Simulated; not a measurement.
Reactions of CH$_{5}$ClOSi (`C[SiH](O)Cl`).

Gas-phase electronic energies from the program, PBE0-D4/def2-TZVP geometries. CCSD(T)/CBS adds triple-zeta CCSD(T) − MP2 to the extrapolated MP2 energy (def2 sets, frozen cores). This one scheme is used for every species, atoms too. Functionals use def2-TZVPP. Open shells (•) are unrestricted, without spin–orbit coupling. For Ge outer-core shells are correlated without core-valence functions, so the limit isn't a true one: a few kJ/mol of doubt a bond, and 10 to 20 or more in all where bonds break to atoms. Scalar relativity is left out up to krypton. One conformer a species, not always the lowest.

| reaction | ωB97M-V (eV) | B2PLYP (eV) | r2SCAN-D4 (eV) | CCSD(T)/CBS(def2) (eV) |
| --- | --- | --- | --- | --- |
| `C[SiH](O)Cl` + `CC(C)C` → `C[Si](C)(O)Cl` + `CCC` | -0.53 | -0.51 | -0.55 | -0.49 |
| `C[SiH](O)Cl` + `COB(Cl)OC` → `CO[SiH](C)Cl` + `COB(O)Cl` | 0.01 | 0.02 | 0.02 | 0.02 |
| `C[SiH](O)Cl` + `[OH][GeH2][CH2]Cl` → `[OH][GeH2][CH2][SiH](O)Cl` + `CCl` | -0.27 | -0.25 | -0.26 | -0.28 |
| `C[SiH](O)Cl` + `N#CCOCF` → `O[SiH](Cl)CF` + `COCC#N` | 0.67 | 0.67 | 0.69 | 0.67 |
| `C[SiH](O)Cl` + H₂ → `C[SiH2]O` + HCl | 1.03 | 0.97 | 1.08 | 1.01 |
| `C[SiH](O)Cl` + `[NH2][AlH2]` → `C[SiH](Cl)[NH][AlH2]` + H₂O | 0.37 | 0.41 | 0.39 | 0.31 |
| `C[SiH](O)Cl` → `OC[SiH2]Cl` | 2.30 | 2.31 | 2.32 | 2.33 |
| `C[SiH](O)Cl` + H–F → `C[SiH](O)F` + HCl | -0.47 | -0.52 | -0.48 | -0.45 |
| `C[SiH](O)Cl` → `CCl` + `O[SiH]` | 3.82 | 3.76 | 4.06 | 3.86 |
| `C[SiH](O)Cl` → H• + `C[Si](O)Cl`• | 4.28 | 4.15 | 4.01 | 4.29 |

Largest T1 diagnostic: 0.016, for `O[SiH]`.

Wall-clock times of runs on species here (2 to 14 atoms): PBE0-D4/def2-TZVPP single point (24 runs), 0.05 to 7 s each on 2 to 4 threads, plus one NVIDIA H100 GPU for one of the runs; PBE0-D4/def2-TZVP vibrational analysis (19 runs), 0.15 s to 5.5 min each on 2 to 4 threads. They ran on various AMD EPYC, Arm Neoverse and Intel Xeon processors (where recorded). Some hosts and some GPUs were shared, so the times are rough. The program was a development build.
